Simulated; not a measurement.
Reactions of CH$_{3}$ClFISi (`FC(I)[SiH2]Cl`).

Gas-phase electronic energies from the program, PBE0-D4/def2-TZVP geometries. CBS: MP2 limit from def2 TZ/QZ plus the TZ coupled-cluster correction, frozen cores. This one scheme is used for every species. DFT in def2-TZVPP. def2 core potentials past Kr. For Ga, I outer-core shells are correlated without core-valence functions, which leaves a few kJ/mol of doubt a bond. Scalar relativity is left out up to krypton. One conformer a species, not always the lowest.

```tsv
reaction	CCSD(T)/CBS(def2) (kJ/mol)
`FC(I)[SiH2]Cl` + `CCSC` → `CCS[SiH2]Cl` + `CC(F)I`	-103
`FC(I)[SiH2]Cl` + `C=CCN` → `C=CCN[SiH2]Cl` + `FCI`	?
`FC(I)[SiH2]Cl` + `F[Si](F)(S)Cl` → `F[Si](F)(Cl)S[SiH2]Cl` + `FCI`	-75
`FC(I)[SiH2]Cl` + `NC[SiH3]` → `[SiH3]CN[SiH2]Cl` + `FCI`	?
`FC(I)[SiH2]Cl` + `C=CNC` → `C=CN(C)[SiH2]Cl` + `FCI`	-86
`FC(I)[SiH2]Cl` + `CO[SiH](F)S` → `CO[SiH](F)S[SiH2]Cl` + `FCI`	-82
`FC(I)[SiH2]Cl` + `NBO` → `NBO[SiH2]Cl` + `FCI`	?
`FC(I)[SiH2]Cl` + `CC#N` → `N#C[SiH2]Cl` + `CC(F)I`	-32
`FC(I)[SiH2]Cl` + `[GaH3]` → `F[CH]([GaH2])[SiH2]Cl` + HI	-32
```

**Question.** Fill in the missing values. (Estimate.)

**Answer.** The program gave: `FC(I)[SiH2]Cl` + `C=CCN` → `C=CCN[SiH2]Cl` + `FCI`: -85.6 kJ/mol; `FC(I)[SiH2]Cl` + `NC[SiH3]` → `[SiH3]CN[SiH2]Cl` + `FCI`: -78.4 kJ/mol; `FC(I)[SiH2]Cl` + `NBO` → `NBO[SiH2]Cl` + `FCI`: -116.0 kJ/mol.

Largest T1 diagnostic: 0.013, for `[GaH3]`.

Wall times of runs on species here (2 to 14 atoms): PBE0-D4/def2-TZVPP single point (22 runs), 0.35 to 17 s each on 2 to 4 threads, plus one NVIDIA H100 GPU for 3 of the runs; PBE0-D4/def2-TZVP vibrational analysis (16 runs), 3.6 s to 3.3 min each on 2 to 4 threads, plus one NVIDIA H100 GPU for one of the runs. They ran on various AMD EPYC, Arm Neoverse and Intel Xeon processors (where recorded). Some hosts and some GPUs were shared, and the program was a development build.
